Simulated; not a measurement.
Basis-set series for C₅H₆F₂ (`FC1=CCC(F)C1`). Total charge 0; spin multiplicity 1. All single points use the PBE0-D4/def2-TZVP geometry.

| functional | basis | functions | energy (Eh) | HOMO (eV) | LUMO (eV) |
| --- | --- | --- | --- | --- | --- |
| PBE0-D4 | def2-TZVPP | 301 | -393.55228 | -7.13 | 0.53 |
| PBE0-D4 | def2-QZVPP | 579 | -393.57284 | -7.16 | 0.43 |
| ωB97M-V | def2-TZVPP | 301 | -393.83393 | -9.36 | 2.59 |
| ωB97M-V | def2-QZVPP | 579 | -393.85345 | -9.39 | 1.85 |

Problem. Give the rows for def2-SVP. (Best estimate.)

Solution. The program gave:
```csv
functional,basis,functions,energy (Eh),HOMO (eV),LUMO (eV)
PBE0-D4,def2-SVP,128,-393.09792,-7.09,0.69
ωB97M-V,def2-SVP,128,-393.36459,-9.30,2.89
```

Positive LUMOs are unbound and depend on the basis.

Wall times of runs on this molecule (13 atoms): PBE0-D4/def2-SVP single point, 1.2 s; PBE0-D4/def2-TZVP vibrational analysis, 4 min. They ran on 4 threads of Arm Neoverse V2. The hosts were shared, and the program was a development build.
